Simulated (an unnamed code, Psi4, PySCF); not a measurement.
C6H7N, charge -1, doublet (typed; the unrestricted solution is spin-contaminated), geometry from GFN2-xTB (a state made from the parent by changing its charge; the spin is typed, not shown lowest) (in this run its highest filled SCF level lies above zero, so its values depend strongly on the basis, on diffuse functions most of all). Base run: CCSD(T)/STO-3G in PySCF.

The PySCF input:
```python
from pyscf import gto, scf, cc

mol = gto.Mole()
mol.atom = '''
    N     2.306113   -0.373684    0.318510
    C     0.903168   -0.140612    0.112216
    C     0.355243    1.057731    0.530149
    C    -1.075838    1.266846    0.377706
    C    -1.840355    0.270714   -0.194157
    C    -1.291834   -0.920084   -0.624177
    C     0.138913   -1.132587   -0.473287
    H     2.671762   -0.999651   -0.392483
    H     2.820050    0.501746    0.295342
    H     0.973769    1.830351    0.978264
    H    -1.516330    2.201953    0.711220
    H    -2.915505    0.430719   -0.311629
    H    -1.901477   -1.697612   -1.075261
    H     0.589160   -2.063763   -0.805720
'''
mol.basis = 'sto-3g'
mol.charge = -1
mol.spin = 1
mol.verbose = 4
mol.build()

mf = scf.UHF(mol)
mf.kernel()

mycc = cc.CCSD(mf)
mycc.kernel()
et = mycc.ccsd_t()
print('E(CCSD(T)) = %.10f' % (mycc.e_tot + et))
```

The same geometry, method and basis name were run in the unnamed code and Psi4 and PySCF, at each program's defaults and at the settings that a row names. The base is PySCF at its defaults. Differences at the defaults can come from grids, fitting, cores and function types together.

```
code and settings                                                                 ΔE vs base (mEh)  basis functions      E (Eh)  SCF cycles
--------------------------------------------------------------------------------  ----------------  ---------------  ----------  ----------
PySCF, defaults (exact integrals, spherical functions, all electrons correlated)             0.000               42  -282.44914          15
Psi4, defaults (exact integrals, spherical functions, all electrons correlated)              0.000               42  -282.44914          17
unnamed code, defaults (factorised integrals, spherical functions, frozen core)                    2.721               42  -282.44641           -
PySCF, frozen core                                                                           2.693               42  -282.44644          15
Psi4, exact integrals, spherical functions, frozen core                                      2.693               42  -282.44644          17
unnamed code, high accuracy, frozen core                                                           2.693               42  -282.44644           -
```

Open shells are given as the SCF converged; they aren't shown to be the lowest states, and a large step between rows can be another state.
